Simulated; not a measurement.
`CC[O][Sb]([SiH3])[O]CC` + HCl → `CC[O][Sb]([SiH3])[Cl]` + ethanol  (ligand exchange at the Sb–O bond)

Gas-phase electronic energies from the program, PBE0-D4/def2-TZVP geometries. CCSD(T)/CBS adds triple-zeta CCSD(T) − MP2 to the extrapolated MP2 energy (def2 sets, frozen cores). This one scheme is used for every species. Functionals use def2-TZVPP. def2 core potentials past Kr. For Sb outer-core shells are correlated without core-valence functions, which leaves a few kJ/mol of doubt a bond. Each species was taken in one conformer, which may not be the lowest.

`CC[O][Sb]([SiH3])[O]CC`:

Z-matrix (Å, degrees):
```
C
C 1 1.513
H 1 1.093 2 110.7
H 1 1.094 2 111.1 3 119.7
H 1 1.092 2 110.3 3 -120.4
O 2 1.412 1 112.5 3 174.4
H 2 1.095 1 110.0 3 56.0
H 2 1.101 1 109.8 3 -61.1
Sb 6 1.971 2 119.8 1 80.4
Si 9 2.585 6 89.0 2 169.2
O 9 1.967 6 100.3 2 -102.6
H 10 1.488 9 109.6 6 -72.5
H 10 1.484 9 108.6 6 47.8
H 10 1.487 9 109.5 6 168.4
C 11 1.411 9 120.7 6 94.2
C 15 1.510 11 109.5 9 144.4
H 15 1.102 11 111.4 9 22.8
H 15 1.098 11 109.3 9 -95.1
H 16 1.092 15 110.7 11 -62.1
H 16 1.092 15 110.2 11 57.5
H 16 1.093 15 110.6 11 177.5
```

HCl:

Z-matrix (Å, degrees):
```
Cl
H 1 1.279
```

`CC[O][Sb]([SiH3])[Cl]`:

Cartesian coordinates in Å:
```
C -1.298 -1.802 -0.799
C -1.532 -0.786 0.296
O -0.355 -0.049 0.583
Sb -0.070 1.699 -0.246
Si 2.227 1.849 0.943
Cl 0.971 1.031 -2.279
H -2.196 -2.406 -0.953
H -0.475 -2.466 -0.529
H -1.044 -1.313 -1.742
H -2.361 -0.117 0.023
H -1.821 -1.288 1.226
H 2.027 2.134 2.389
H 3.003 2.958 0.329
H 2.925 0.555 0.758
```

`CCO`:

```xyz
9

C     0.084   -0.892   -0.176
C     0.287    0.528    0.306
O    -0.458    1.472   -0.435
H     0.713   -1.587    0.387
H     0.334   -0.978   -1.236
H    -0.956   -1.207   -0.044
H     1.332    0.822    0.185
H     0.054    0.601    1.378
H    -1.389    1.242   -0.365
```

| level | ΔE (kJ/mol) |
| --- | --- |
| B97M-V | -59.3 |
| CCSD(T)/def2-SVP | -53.9 |
| HF/CBS(def2) | -76.0 |
| MP2/CBS(def2) | -59.5 |

**Question.** What does CCSD(T)/CBS give? (Estimate.)

**Answer.** The program gave: -57.7 kJ/mol. The listed levels differ from it by -1.6, 3.8, -18.3, -1.8 kJ/mol.

Largest T1 diagnostic among the species: 0.014.

At CCSD(T), def2-SVP lies +3.8 kJ/mol from the extrapolated value and def2-TZVPP +5.8 kJ/mol. From r2SCAN to r2SCAN0 (25 % exact exchange), in def2-TZVPP and without D4, ΔE moves by −5.0 kJ/mol.

CCSD(T)/CBS has its own doubt, a few kJ/mol and more with outer-core shells, so smaller differences from it don't rank the levels.

Wall-clock times of runs on species here (2 to 21 atoms): CCSD(T)/def2-SVP single point (4 runs), 0.1 to 4.1 s each on 2 to 4 threads, plus one NVIDIA H100 GPU for 2 of the runs; B97M-V/def2-TZVPP single point (4 runs), 0.7 to 6 s each on 2 to 4 threads, plus one NVIDIA H100 GPU for 2 of the runs; PBE0-D4/def2-TZVP relaxation (4 runs), 0.65 to 70 s each on 2 to 4 threads, plus one NVIDIA H100 GPU for 2 of the runs; PBE0-D4/def2-TZVP vibrational analysis (3 runs), 1.5 s to 1.8 min each on 2 threads, plus one NVIDIA H100 GPU for one of the runs. The processor was AMD EPYC 7R13 (where recorded). Some hosts and some GPUs were shared, so the times are rough. The program was a development build.
